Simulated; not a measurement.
The gradient vanishes at this geometry of SnFCl2.

```xyz
4

Sn    -0.1987     0.0000     0.0000
Cl    -0.7683     0.0000     2.3756
Cl    -0.7683     0.0000    -2.3756
F      1.7351     0.0000     0.0000
```
Charge 0, spin multiplicity 2.

Q: A frequency calculation with B3LYP (VWN5)-D3(BJ)/def2-TZVP with def2 ECPs, unrestricted as run follows. What does it show?

A: First-order saddle, 114i cm⁻¹. Modes (cm⁻¹): 114i, 45, 135, 271, 288, 591. The lowest imaginary mode moves mainly F4, Cl2, Cl3, Sn1. Stepping along it and relaxing lowers the energy by 0.49 eV: the bonds are kept, in a shape that is pyramidal, angles summing to 321° (that point against this one: Cl–Sn 2.36 against 2.44 Å; sorted bond angles differing by up to 43°), and the point group is then Cs (minimum). The finite-difference Hessian keeps the D3 coordination weights fixed. At the final point <S²> = 0.75. Spin–orbit coupling is left out, which matters for heavy atoms.
